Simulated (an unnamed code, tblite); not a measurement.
Removing an electron: InCl2(CCH) (C2HCl2In). Total charge 0; singlet. Geometry: r2SCAN-D4/def2-SVP. The unnamed code, gas phase; energy differences of separate SCF runs; the oxidised species was run as a doublet alone.

```xyz
6

In   -0.602    0.723    0.744
Cl   -0.048    0.947    2.997
Cl   -2.413    2.024    0.063
C     0.429   -0.525   -0.542
C     1.046   -1.260   -1.297
H     1.587   -1.910   -1.965
```

In the def2 sets In takes a core potential; there is no spin–orbit coupling. The xTB rows come from tblite. HOMO above LUMO, or a gap near zero within one spin, warns that the state may not be the lowest or that an electron is smeared out.

| level | −HOMO (eV) | vertical IE (eV) | −LUMO (eV) | HOMO–LUMO gap (eV) | remarks |
| --- | --- | --- | --- | --- | --- |
| GFN1-xTB | 12.41 | 14.70 | 7.16 | 5.25 | – |
| PBE-D4/def2-TZVP | 7.57 | 10.21 | 3.04 | 4.53 | gap within one spin near zero (+1 doublet) |
| r2SCAN-D4/def2-TZVP | 7.83 | 10.42 | 2.82 | 5.00 | gap within one spin near zero (+1 doublet) |

Estimate the rows for GFN2-xTB, PBE0-D4/def2-TZVP.


```json
{"level": "GFN2-xTB", "−HOMO (eV)": "11.78", "vertical IE (eV)": "14.60", "−LUMO (eV)": "8.40", "HOMO–LUMO gap (eV)": "3.38"}
{"level": "PBE0-D4/def2-TZVP", "−HOMO (eV)": "8.80", "vertical IE (eV)": "10.76", "−LUMO (eV)": "2.14", "HOMO–LUMO gap (eV)": "6.66"}
```

Relaxing the oxidised species (r2SCAN-D4/def2-SVP) changes its energy by 0.00 eV at PBE-D4/def2-TZVP, so the adiabatic ionisation energy to this nearest minimum is 10.21 eV. At PBE0-D4/def2-TZVP it is 10.75 eV. The gap within one spin of the relaxed charge 1 doublet nearly closes, so an electron or hole may be smeared out by delocalisation error.    Raw xTB energy differences between charge states are shifted by several eV; the methods need an empirical correction for them.

Wall-clock times with 6 atoms in the input: PBE-D4/def2-TZVP single point in the unnamed code (3 runs), 2 to 8 s each on 4 threads; PBE0-D4/def2-TZVP single point in the unnamed code (2 runs), 2.4 to 15 s each on 4 threads; r2SCAN-D4/def2-TZVP single point in the unnamed code (2 runs), 3.7 to 17 s each on 4 threads. They ran on Arm Neoverse V2. The hosts were shared, and the unnamed code was a development build.
